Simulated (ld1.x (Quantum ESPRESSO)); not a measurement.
rhenium (Re): PAW pseudisation with PBEsol, fully relativistic reference atom.

The input file (ld1.x (Quantum ESPRESSO) 7.5):

```
&input
   title='Re', zed=75., rel=2, dft='PBESOL', iswitch=3,
   config='[Xe] 4f14 5d5 6s2 6p0', rel_dist='average',
   nld=5, rlderiv=2.00, eminld=-8.0, emaxld=5.0, deld=0.04
 /
 &inputp
   pseudotype=3, lpaw=.true., tm=.true., lloc=-1, rcloc=1.40,
   nlcc=.false.,
   which_augfun='BESSEL', rmatch_augfun=1.50,
   file_pseudopw='Re.UPF', file_wfcaegen='ae.wfc', file_wfcncgen='nc.wfc', file_beta='beta', file_chi='chi', file_wfcusgen='us.wfc'
 /
6
5S  1  0   2.00   0.00  1.50  1.65  0.0
6S  2  0   2.00   0.00  1.50  1.65  0.0
5P  2  1   6.00   0.00  1.60  1.65  0.0
6P  3  1   0.00   0.00  1.60  1.65  0.0
5D  3  2   5.00   0.00  1.50  1.85  0.0
5D  3  2   0.00   0.35  1.50  1.85  0.0
 &test
   configts(1)='5s2 5p6 5d5 6s2 6p0'
 /
```

Command:

```bash
ld1.x < Re.in > Re.out
```

Resulting log (shortened: banner, matrices, multipoles, cross overlaps and the repeated all-electron block are left out):

```
Program LD1 v.7.5
     --------------------------- All-electron run ----------------------------

     Re
     dirac relativistic calculation

     atomic number is 75.00
     dft =PBESOL   lsd =0 sic =0 latt =0  beta=0.20 tr2=1.0E-14
     Exchange-correlation= PBESOL
                           (   1   4  10   8   0   0   0)
     mesh =1275 r(mesh) = 100.23444 a.u. xmin = -7.00 dx = 0.01250
     1 Ry =  13.60569312 eV, c = 137.03599908

     n l j   nl                  e(Ry)          e(Ha)          e(eV)
     Spin orbit split results
     1 0 0.5 1S 1( 2.00)     -5257.8781     -2628.9391    -71537.0765
     2 0 0.5 2S 1( 2.00)      -910.9846      -455.4923    -12394.5773
     2 1 0.5 2P 1( 2.00)      -871.6591      -435.8296    -11859.5267
     2 1 1.5 2P 1( 4.00)      -765.8917      -382.9459    -10420.4879
     3 0 0.5 3S 1( 2.00)      -210.8766      -105.4383     -2869.1223
     3 1 0.5 3P 1( 2.00)      -193.3365       -96.6682     -2630.4765
     3 1 1.5 3P 1( 4.00)      -170.3700       -85.1850     -2318.0018
     4 0 0.5 4S 1( 2.00)       -43.9807       -21.9903      -598.3875
     4 1 0.5 4P 1( 2.00)       -36.6684       -18.3342      -498.8995
     4 1 1.5 4P 1( 4.00)       -31.3037       -15.6519      -425.9091
     3 2 1.5 3D 1( 4.00)      -140.9273       -70.4637     -1917.4138
     3 2 2.5 3D 1( 6.00)      -135.9411       -67.9706     -1849.5734
     5 0 0.5 5S 1( 2.00)        -6.2541        -3.1270       -85.0914
     5 1 0.5 5P 1( 2.00)        -4.0419        -2.0210       -54.9929
     5 1 1.5 5P 1( 4.00)        -3.2317        -1.6158       -43.9692
     4 2 1.5 4D 1( 4.00)       -19.3048        -9.6524      -262.6546
     4 2 2.5 4D 1( 6.00)       -18.3137        -9.1568      -249.1704
     4 3 2.5 4F 1( 6.00)        -3.2066        -1.6033       -43.6279
     4 3 3.5 4F 1( 8.00)        -3.0219        -1.5110       -41.1152
     5 2 1.5 5D 1( 2.00)        -0.4369        -0.2184        -5.9442
     5 2 2.5 5D 1( 3.00)        -0.3718        -0.1859        -5.0593
     6 0 0.5 6S 1( 2.00)        -0.4399        -0.2200        -5.9857
     6 1 0.5 6P 1( 0.00)        -0.1243        -0.0621        -1.6909
     6 1 1.5 6P 1( 0.00)        -0.0847        -0.0424        -1.1529
     Averaged results
     1 0     1S 1( 2.00)     -5257.8781     -2628.9391    -71537.0765
     2 0     2S 1( 2.00)      -910.9846      -455.4923    -12394.5773
     2 1     2P 1( 6.00)      -801.1475      -400.5738    -10900.1675
     3 0     3S 1( 2.00)      -210.8766      -105.4383     -2869.1223
     3 1     3P 1( 6.00)      -178.0255       -89.0127     -2422.1600
     4 0     4S 1( 2.00)       -43.9807       -21.9903      -598.3875
     4 1     4P 1( 6.00)       -33.0920       -16.5460      -450.2392
     3 2     3D 1(10.00)      -137.9356       -68.9678     -1876.7096
     5 0     5S 1( 2.00)        -6.2541        -3.1270       -85.0914
     5 1     5P 1( 6.00)        -3.5018        -1.7509       -47.6438
     4 2     4D 1(10.00)       -18.7101        -9.3551      -254.5641
     4 3     4F 1(14.00)        -3.1011        -1.5505       -42.1921
     5 2     5D 1( 5.00)        -0.3979        -0.1989        -5.4132
     6 0     6S 1( 2.00)        -0.4399        -0.2200        -5.9857
     6 1     6P 1( 0.00)        -0.0979        -0.0490        -1.3323

     final scf error:  1.6E-15 reached in  35 iterations

     Etot =  -33425.834445 Ry,  -16712.917222 Ha, -454781.645833 eV

     Ekin =   37806.907519 Ry,   18903.453759 Ha,  514389.181631 eV
     Encl =  -83643.284391 Ry,  -41821.642196 Ha,-1138024.859227 eV
     Eh   =   13066.547085 Ry,    6533.273542 Ha,  177779.429809 eV
     Exc  =    -656.004657 Ry,    -328.002328 Ha,   -8925.398047 eV

     normalization and overlap integrals

     s(1S/1S) =  1.000000  <r> =   0.0180  <r2> =    0.0004  r(max) =   0.0112
     s(2S/2S) =  1.000000  <r> =   0.0756  <r2> =    0.0068  r(max) =   0.0644
     s(2P/2P) =  1.000000  <r> =   0.0625  <r2> =    0.0049  r(max) =   0.0483
     s(2P/2P) =  1.000000  <r> =   0.0705  <r2> =    0.0061  r(max) =   0.0547
     s(3S/3S) =  1.000000  <r> =   0.1970  <r2> =    0.0445  r(max) =   0.1818
     s(3P/3P) =  1.000000  <r> =   0.1870  <r2> =    0.0408  r(max) =   0.1708
     s(3P/3P) =  1.000000  <r> =   0.2019  <r2> =    0.0473  r(max) =   0.1841
     s(4S/4S) =  1.000000  <r> =   0.4405  <r2> =    0.2193  r(max) =   0.4148
     s(4P/4P) =  1.000000  <r> =   0.4451  <r2> =    0.2257  r(max) =   0.4148
     s(4P/4P) =  1.000000  <r> =   0.4786  <r2> =    0.2607  r(max) =   0.4415
     s(3D/3D) =  1.000000  <r> =   0.1765  <r2> =    0.0366  r(max) =   0.1451
     s(3D/3D) =  1.000000  <r> =   0.1811  <r2> =    0.0384  r(max) =   0.1488
     s(5S/5S) =  1.000000  <r> =   1.0363  <r2> =    1.2068  r(max) =   0.9347
     s(5P/5P) =  1.000000  <r> =   1.1369  <r2> =    1.4649  r(max) =   1.0075
     s(5P/5P) =  1.000000  <r> =   1.2401  <r2> =    1.7451  r(max) =   1.0860
     s(4D/4D) =  1.000000  <r> =   0.4935  <r2> =    0.2824  r(max) =   0.4361
     s(4D/4D) =  1.000000  <r> =   0.5049  <r2> =    0.2954  r(max) =   0.4471
     s(4F/4F) =  1.000000  <r> =   0.5762  <r2> =    0.4129  r(max) =   0.4148
     s(4F/4F) =  1.000000  <r> =   0.5850  <r2> =    0.4262  r(max) =   0.4200
     s(5D/5D) =  1.000000  <r> =   1.8803  <r2> =    4.2886  r(max) =   1.3945
     s(5D/5D) =  1.000000  <r> =   1.9703  <r2> =    4.7356  r(max) =   1.4478
     s(6S/6S) =  1.000000  <r> =   3.0582  <r2> =   10.6919  r(max) =   2.5728
     s(6P/6P) =  1.000000  <r> =   4.2828  <r2> =   21.6476  r(max) =   3.3036
     s(6P/6P) =  1.000000  <r> =   4.8823  <r2> =   28.2871  r(max) =   3.7435

     ------------------------ End of All-electron run ------------------------

     --------------------- Generating PAW atomic setup --------------------

      Generating local potential from pseudized AE potential:
      Matching radius rcloc =   1.4000

      Local pseudo, rcloc= 1.394 Estimated cut-off energy=    12.93 Ry

      Computing core charge for PAW:

       r > 0.82 : true rho core
       r < 0.82 : rho core = a sin(br)/r    a=  39.68  b=   3.22

      Integrated core pseudo-charge :  13.88

     Fully relativistic calculation: |psi|^2

     Wfc 5S LC norm =  0.99954246 SC norm =  0.00045725 missing  0.00000029
     Speed at rcutus      0.780 a.u.,  v/c =  0.005690,  (v/c)^2 = -0.00003238

     Wfc 6S LC norm =  0.99994782 SC norm =  0.00004871 missing  0.00000348
     Speed at rcutus      0.641 a.u.,  v/c =  0.004680,  (v/c)^2 =  0.00002191

     Wfc 5P LC norm =  0.99962048 SC norm =  0.00037923 missing  0.00000029
     Speed at rcutus      0.491 a.u.,  v/c =  0.003583,  (v/c)^2 = -0.00001284

     Wfc 5P LC norm =  0.99967723 SC norm =  0.00032110 missing  0.00000167
     Speed at rcutus      0.178 a.u.,  v/c =  0.001299,  (v/c)^2 =  0.00000169

     Wfc 6P LC norm =  0.99997477 SC norm =  0.00002382 missing  0.00000141
     Speed at rcutus      0.275 a.u.,  v/c =  0.002006,  (v/c)^2 =  0.00000402

     Wfc 6P LC norm =  0.99998080 SC norm =  0.00001586 missing  0.00000334
     Speed at rcutus      0.117 a.u.,  v/c =  0.000851,  (v/c)^2 =  0.00000072

     Wfc 5D LC norm =  0.99985280 SC norm =  0.00014710 missing  0.00000010
     Speed at rcutus      1.023 a.u.,  v/c =  0.007467,  (v/c)^2 =  0.00005576

     Wfc 5D LC norm =  0.99986489 SC norm =  0.00012547 missing  0.00000964
     Speed at rcutus      1.038 a.u.,  v/c =  0.007577,  (v/c)^2 =  0.00005741
      Wfc-us  5S rcutus= 1.661  Estimated cut-off energy=    20.08 Ry
      Wfc-us  6S rcutus= 1.661  Estimated cut-off energy=    40.33 Ry
      Wfc-us  5P rcutus= 1.661  Estimated cut-off energy=    30.65 Ry
      Wfc-us  5P rcutus= 1.661  Estimated cut-off energy=    30.09 Ry
      Wfc-us  6P rcutus= 1.661  Estimated cut-off energy=    55.11 Ry
      Wfc-us  6P rcutus= 1.661  Estimated cut-off energy=    50.31 Ry
      Wfc-us  5D rcutus= 1.836  Estimated cut-off energy=    33.89 Ry
      Wfc-us  5D rcutus= 1.836  Estimated cut-off energy=    33.74 Ry
      Wfc-us  5D rcutus= 1.836  Estimated cut-off energy=    36.60 Ry
      Wfc-us  5D rcutus= 1.836  Estimated cut-off energy=    35.99 Ry

     Required augmentation: BESSEL   radius:    1.500000
     Suggested rho cutoff for augmentation:  43.95 Ry

     Estimated PAW energy = -790.167911 Ryd

     ------------------- End of pseudopotential generation -------------------

     Computing logarithmic derivative in   1.99129
     Message from routine run_pseudo:
     Warning: convergence not achieved
     Computing logarithmic derivative in   1.99129
     Computing the partial wave expansion
     R is outside the sphere for l=    0 j= 0.50
     R is outside the sphere for l=    0 j= 0.50
     R is outside the sphere for l=    1 j= 0.50
     R is outside the sphere for l=    1 j= 0.50
     R is outside the sphere for l=    1 j= 1.50
     R is outside the sphere for l=    1 j= 1.50
     R is outside the sphere for l=    2 j= 1.50
     R is outside the sphere for l=    2 j= 1.50
     R is outside the sphere for l=    2 j= 2.50
     R is outside the sphere for l=    2 j= 2.50

     ---------------------- Testing the pseudopotential ----------------------

     Re
     dirac relativistic calculation

     atomic number is 75.00   valence charge is 15.00
     dft = SLA  PW   PSX  PSC   lsd =0 sic =0 latt =0  beta=0.20 tr2=1.0E-14
     mesh =1275 r(mesh) = 100.23444 xmin = -7.00 dx = 0.01250

     n l  j  nl             e AE (Ry)       e PS (Ry)    De AE-PS (Ry)
     1 0 0.5 5S   1( 2.00)       -6.25410       -6.25404       -0.00006
     2 1 0.5 5P   1( 2.00)       -4.04190       -4.04184       -0.00007
     2 1 1.5 5P   1( 4.00)       -3.23168       -3.23164       -0.00004
     3 2 1.5 5D   1( 2.00)       -0.43689       -0.43684       -0.00005
     3 2 2.5 5D   1( 3.00)       -0.37185       -0.37181       -0.00004
     2 0 0.5 6S   1( 2.00)       -0.43994       -0.43989       -0.00005
     3 1 0.5 6P   1( 0.00)       -0.12428       -0.12428       -0.00001
     3 1 1.5 6P   1( 0.00)       -0.08474       -0.08475        0.00001

     eps = 8.3E-12  iter =201

     Etot =  -33425.834445 Ry,  -16712.917222 Ha, -454781.645833 eV
     Etotps =  -790.167098 Ry,    -395.083549 Ha,  -10750.771052 eV

     Ekin =     301.080551 Ry,     150.540275 Ha,    4096.409580 eV
     Encl =    -562.394269 Ry,    -281.197134 Ha,   -7651.763832 eV
     Ehrt =     127.147690 Ry,      63.573845 Ha,    1729.932449 eV
     Ecxc =    -656.001070 Ry,    -328.000535 Ha,   -8925.349249 eV

     ---------------------- End of pseudopotential test ----------------------
```

Generation and configuration tests took about 17 s on one core of a shared server CPU.

Transferability test of the new file with ld1.x, input:

```
&input
   title='Re', zed=75., rel=2, dft='PBESOL', iswitch=2,
   config='[Xe] 4f14 5d5 6s2 6p0', rel_dist='average'
 /
 &test
   file_pseudo='Re.UPF', nconf=8,
   configts(1)='5s2 5p6 5d5 6s2 6p0',
   configts(2)='5s2 5p6 5d5 6s1 6p0',
   configts(3)='5s2 5p6 5d5 6s0 6p0',
   configts(4)='5s2 5p6 5d4 6s0 6p0',
   configts(5)='5s1 5p6 5d5 6s2 6p0',
   configts(6)='5s2 5p6 5d5 6s1 6p1',
   configts(7)='5s2 5p6 5d3 6s0 6p0',
   configts(8)='5s2 5p6 5d5 6s1.5 6p0'
 /
```

```bash
ld1.x < Re.test.in > Re.test.out
```

Pseudopotential blocks of its output, shortened (energy terms left out; the distinct warnings before each block abridged to one line each):

```
     Warning: convergence not achieved
     ---------------------- Testing the pseudopotential ----------------------

     n l  j  nl             e AE (Ry)       e PS (Ry)    De AE-PS (Ry)
     1 0 0.5 5S   1( 2.00)       -6.25410       -6.25404       -0.00006
     2 1 0.5 5P   1( 2.00)       -4.04190       -4.04184       -0.00007
     2 1 1.5 5P   1( 4.00)       -3.23168       -3.23164       -0.00004
     3 2 1.5 5D   1( 2.00)       -0.43689       -0.43684       -0.00005
     3 2 2.5 5D   1( 3.00)       -0.37185       -0.37181       -0.00004
     2 0 0.5 6S   1( 2.00)       -0.43994       -0.43989       -0.00005
     3 1 0.5 6P   1( 0.00)       -0.12428       -0.12428       -0.00001
     3 1 1.5 6P   1( 0.00)       -0.08474       -0.08475        0.00001

     eps = 5.8E-12  iter =201

     Etot =  -33425.834445 Ry,  -16712.917222 Ha, -454781.645833 eV
     Etotps =  -790.167098 Ry,    -395.083549 Ha,  -10750.771052 eV

     ---------------------- End of pseudopotential test ----------------------

          Warning: convergence not achieved
     ---------------------- Testing the pseudopotential ----------------------

     n l  j  nl             e AE (Ry)       e PS (Ry)    De AE-PS (Ry)
     1 0 0.5 5S   1( 2.00)       -6.82601       -6.82572       -0.00029
     2 1 0.5 5P   1( 2.00)       -4.61498       -4.61483       -0.00016
     2 1 1.5 5P   1( 4.00)       -3.80567       -3.80556       -0.00011
     3 2 1.5 5D   1( 2.00)       -0.99612       -0.99600       -0.00012
     3 2 2.5 5D   1( 3.00)       -0.92766       -0.92755       -0.00011
     2 0 0.5 6S   1( 1.00)       -0.93555       -0.93539       -0.00017
     3 1 0.5 6P   1( 0.00)       -0.55763       -0.55756       -0.00007
     3 1 1.5 6P   1( 0.00)       -0.49221       -0.49218       -0.00003

     eps = 2.1E-11  iter =201

     Etot =  -33425.151007 Ry,  -16712.575504 Ha, -454772.347197 eV
     Etotps =  -789.483803 Ry,    -394.741902 Ha,  -10741.474354 eV
     dEtot_ae =       0.683437 Ry
     dEtot_ps =       0.683295 Ry,   Delta E=       0.000142 Ry

     ---------------------- End of pseudopotential test ----------------------

          Warning: convergence not achieved
     ---------------------- Testing the pseudopotential ----------------------

     n l  j  nl             e AE (Ry)       e PS (Ry)    De AE-PS (Ry)
     1 0 0.5 5S   1( 2.00)       -7.47458       -7.47492        0.00034
     2 1 0.5 5P   1( 2.00)       -5.26383       -5.26414        0.00031
     2 1 1.5 5P   1( 4.00)       -4.45427       -4.45445        0.00018
     3 2 1.5 5D   1( 2.00)       -1.61958       -1.61940       -0.00017
     3 2 2.5 5D   1( 3.00)       -1.54695       -1.54676       -0.00019
     2 0 0.5 6S   1( 0.00)       -1.47299       -1.47262       -0.00037
     3 1 0.5 6P   1( 0.00)       -1.04025       -1.03994       -0.00032
     3 1 1.5 6P   1( 0.00)       -0.95157       -0.95133       -0.00024

     eps = 1.1E-10  iter =201

     Etot =  -33423.949542 Ry,  -16711.974771 Ha, -454756.000433 eV
     Etotps =  -788.282652 Ry,    -394.141326 Ha,  -10725.131858 eV
     dEtot_ae =       1.884902 Ry
     dEtot_ps =       1.884446 Ry,   Delta E=       0.000456 Ry

     ---------------------- End of pseudopotential test ----------------------

          Warning: convergence not achieved
     ---------------------- Testing the pseudopotential ----------------------

     n l  j  nl             e AE (Ry)       e PS (Ry)    De AE-PS (Ry)
     1 0 0.5 5S   1( 2.00)       -8.44058       -8.44621        0.00563  !
     2 1 0.5 5P   1( 2.00)       -6.21852       -6.22313        0.00461
     2 1 1.5 5P   1( 4.00)       -5.39621       -5.39992        0.00371
     3 2 1.5 5D   1( 1.60)       -2.47949       -2.48098        0.00149
     3 2 2.5 5D   1( 2.40)       -2.39746       -2.39880        0.00134
     2 0 0.5 6S   1( 0.00)       -2.15510       -2.15522        0.00013
     3 1 0.5 6P   1( 0.00)       -1.65196       -1.65179       -0.00018
     3 1 1.5 6P   1( 0.00)       -1.53266       -1.53252       -0.00014

     eps = 2.3E-11  iter =201

     Etot =  -33421.954106 Ry,  -16710.977053 Ha, -454728.851140 eV
     Etotps =  -786.286806 Ry,    -393.143403 Ha,  -10697.976990 eV
     dEtot_ae =       3.880338 Ry
     dEtot_ps =       3.880292 Ry,   Delta E=       0.000046 Ry

     ---------------------- End of pseudopotential test ----------------------

          Warning: convergence not achieved
     ---------------------- Testing the pseudopotential ----------------------

     n l  j  nl             e AE (Ry)       e PS (Ry)    De AE-PS (Ry)
     1 0 0.5 5S   1( 1.00)       -7.25091       -7.26840        0.01749  !
     2 1 0.5 5P   1( 2.00)       -5.00850       -5.02202        0.01352  !
     2 1 1.5 5P   1( 4.00)       -4.16726       -4.17774        0.01049  !
     3 2 1.5 5D   1( 2.00)       -1.23583       -1.23908        0.00326
     3 2 2.5 5D   1( 3.00)       -1.15553       -1.15834        0.00281
     2 0 0.5 6S   1( 2.00)       -1.03083       -1.03119        0.00036
     3 1 0.5 6P   1( 0.00)       -0.61823       -0.61808       -0.00015
     3 1 1.5 6P   1( 0.00)       -0.54199       -0.54189       -0.00010

     eps = 2.3E-11  iter =201

     Etot =  -33419.096504 Ry,  -16709.548252 Ha, -454689.971479 eV
     Etotps =  -783.420678 Ry,    -391.710339 Ha,  -10658.981328 eV
     dEtot_ae =       6.737941 Ry
     dEtot_ps =       6.746420 Ry,   Delta E=      -0.008479 Ry

     ---------------------- End of pseudopotential test ----------------------

          Warning: convergence not achieved
     ---------------------- Testing the pseudopotential ----------------------

     n l  j  nl             e AE (Ry)       e PS (Ry)    De AE-PS (Ry)
     1 0 0.5 5S   1( 2.00)       -6.37691       -6.37688       -0.00003
     2 1 0.5 5P   1( 2.00)       -4.16500       -4.16505        0.00005
     2 1 1.5 5P   1( 4.00)       -3.35481       -3.35486        0.00006
     3 2 1.5 5D   1( 2.00)       -0.54889       -0.54885       -0.00004
     3 2 2.5 5D   1( 3.00)       -0.48192       -0.48189       -0.00004
     2 0 0.5 6S   1( 1.00)       -0.52172       -0.52161       -0.00010
     3 1 0.5 6P   1( 0.33)       -0.18903       -0.18901       -0.00002
     3 1 1.5 6P   1( 0.67)       -0.14350       -0.14351        0.00001

     eps = 1.9E-12  iter =201

     Etot =  -33425.481817 Ry,  -16712.740909 Ha, -454776.848093 eV
     Etotps =  -789.814587 Ry,    -394.907294 Ha,  -10745.974895 eV
     dEtot_ae =       0.352627 Ry
     dEtot_ps =       0.352511 Ry,   Delta E=       0.000116 Ry

     ---------------------- End of pseudopotential test ----------------------

          Warning: convergence not achieved
     ---------------------- Testing the pseudopotential ----------------------

     n l  j  nl             e AE (Ry)       e PS (Ry)    De AE-PS (Ry)
     1 0 0.5 5S   1( 2.00)       -9.50502       -9.51996        0.01494  !
     2 1 0.5 5P   1( 2.00)       -7.26751       -7.27988        0.01237  !
     2 1 1.5 5P   1( 4.00)       -6.42827       -6.43854        0.01027  !
     3 2 1.5 5D   1( 1.20)       -3.42322       -3.42855        0.00533  !
     3 2 2.5 5D   1( 1.80)       -3.33151       -3.33648        0.00498
     2 0 0.5 6S   1( 0.00)       -2.89806       -2.90032        0.00226
     3 1 0.5 6P   1( 0.00)       -2.32907       -2.33016        0.00109
     3 1 1.5 6P   1( 0.00)       -2.17913       -2.18012        0.00099

     eps = 2.4E-11  iter =201

     Etot =  -33419.061164 Ry,  -16709.530582 Ha, -454689.490662 eV
     Etotps =  -783.390845 Ry,    -391.695422 Ha,  -10658.575427 eV
     dEtot_ae =       6.773280 Ry
     dEtot_ps =       6.776253 Ry,   Delta E=      -0.002973 Ry

     ---------------------- End of pseudopotential test ----------------------

          Warning: convergence not achieved
     ---------------------- Testing the pseudopotential ----------------------

     n l  j  nl             e AE (Ry)       e PS (Ry)    De AE-PS (Ry)
     1 0 0.5 5S   1( 2.00)       -6.52932       -6.52908       -0.00024
     2 1 0.5 5P   1( 2.00)       -4.31779       -4.31764       -0.00015
     2 1 1.5 5P   1( 4.00)       -3.50814       -3.50804       -0.00010
     3 2 1.5 5D   1( 2.00)       -0.70727       -0.70718       -0.00008
     3 2 2.5 5D   1( 3.00)       -0.64061       -0.64054       -0.00007
     2 0 0.5 6S   1( 1.50)       -0.68128       -0.68118       -0.00010
     3 1 0.5 6P   1( 0.00)       -0.33290       -0.33287       -0.00003
     3 1 1.5 6P   1( 0.00)       -0.27972       -0.27972        0.00000

     eps = 2.8E-11  iter =201

     Etot =  -33425.554738 Ry,  -16712.777369 Ha, -454777.840238 eV
     Etotps =  -789.887449 Ry,    -394.943724 Ha,  -10746.966230 eV
     dEtot_ae =       0.279706 Ry
     dEtot_ps =       0.279649 Ry,   Delta E=       0.000057 Ry

     ---------------------- End of pseudopotential test ----------------------
```
